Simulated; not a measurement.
Gas-phase reaction in SMILES: [BH3-]N → [BH2-2][NH3+]

Wanted: isomerisation energy (electronic), in kcal/mol. Conventions: spin-orbit terms left out; dispersion terms only where a functional's name holds one; non-relativistic. First-principles rows: single points at B3LYP-D3(BJ) geometries. Anions need diffuse functions, which STO-3G, LANL2DZ, def2-SVP, cc-pVDZ and Pople sets without + lack. The Hartree-Fock reference of [BH2-2][NH3+] is unstable towards a lower, spin-broken solution.

| species | coefficient | E at HF/STO-3G, Eh | E at wB97M-V/def2-TZVPD, Eh |
|---|---|---|---|
| [BH3-]N | -1 | -80.88563 | -82.60777 |
| [BH2-2][NH3+] | +1 | -80.53930 | -82.48159 |

 1 Eh = 627.5095 kcal/mol.

### Question
Compute it at each level from the table.

### Answer

- HF/STO-3G: the sum of coefficient times E is 0.34633 Eh, or 217.33 kcal/mol. Result: 217.3 kcal/mol.
- wB97M-V/def2-TZVPD: the sum of coefficient times E is 0.12618 Eh, or 79.18 kcal/mol. Result: 79.2 kcal/mol.
